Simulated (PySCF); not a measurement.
## Rn⁵⁷⁺: ionisation energy

Rn⁵⁷⁺ [Ar] 3d10 4s1 [4s1/2^1, M_J = 1/2] → Rn⁵⁸⁺ [Ar] 3d10, as a difference of total energies. Computed with PySCF 2.14 in an uncontracted even-tempered set (16 s from 9.6 bohr⁻², ratio 2.8; 13 p from 12 bohr⁻², ratio 2.8; 8 d from 22 bohr⁻², ratio 2.8; 4 f from 48 bohr⁻², ratio 3), with the two-component X2C-1e Hamiltonian. Correlated levels: [Ne] frozen; the 72 highest virtual spinors dropped. "Screened" scales the spin-orbit matrix elements by Boettger's factors to mimic the two-electron term; Breit and QED terms are absent.

```json
{"method": "GHF (spin-free)", "ionisation energy (eV)": "3755.4"}
{"method": "GMP2 (spin-free)", "ionisation energy (eV)": "3756.7"}
{"method": "GHF (screened spin-orbit)", "ionisation energy (eV)": "3754.5"}
{"method": "GMP2 (screened spin-orbit)", "ionisation energy (eV)": "3755.8"}
```

Breit and QED terms and the two-electron picture change are absent.

For comparison: 3777 ± 3 eV (semi-empirical (NIST evaluation); NIST Atomic Spectra Database, ionization energies).
